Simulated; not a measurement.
The thulium ion Tm4+, configuration [Kr] 4d10 4f11 5s1.75 5p6 6p0.25 (fractional occupations, a model configuration).

All-electron calculation, Dirac Kohn-Sham, BLYP, spin-unpolarised, spherical densities, finite nucleus; open shells are shared between the two j in proportion to 2j + 1; Fermi nuclear charge, rms radius 5.2256 fm. Program: a radial shooting solver on a logarithmic mesh with Libxc functionals.

Energy parts (Ry):
part                       energy
total                 -27155.1182
kinetic                30064.2932
electron-nucleus      -67034.4018
Hartree                10386.3981
exchange-correlation    -571.4077

Orbitals (lengths in bohr, moments of r in powers of bohr; <r^-3> diverges for s and p1/2):
orbital       occ.  eigenvalue (Ry)  <r^-3>
1s1/2            2        -4355.996       -
2s1/2            2        -738.0802       -
2p1/2            2        -703.8186       -
2p3/2            4        -631.7617   12820
3s1/2            2        -169.2541       -
3p1/2            2        -154.1534       -
3p3/2            4        -138.9427    2813
3d3/2            4        -113.1309   480.2
3d5/2            6        -109.8073   417.9
4s1/2            2        -36.76290       -
4p1/2            2        -30.68190       -
4p3/2            4        -27.22336   640.2
4d3/2            4        -17.19941   94.28
4d5/2            6        -16.56601   80.60
4f5/2      4.71429         -4.36515   13.16
4f7/2      6.28571         -4.26556   12.62
5s1/2         1.75         -7.57009       -
5p1/2            2         -5.80751       -
5p3/2            4         -5.29784   93.59
6p1/2    0.0833333         -2.11883       -
6p3/2     0.166667         -2.01619   19.45

The highest occupied level is 6p3/2 at -27.432 eV. The electron density at the nucleus is 9.5e+05 e/bohr^3. The density falls to 0.001 e/bohr^3 at r = 3.30 bohr.

The calculation behind this took 0.16 s (wall time) on one thread (processor not recorded).
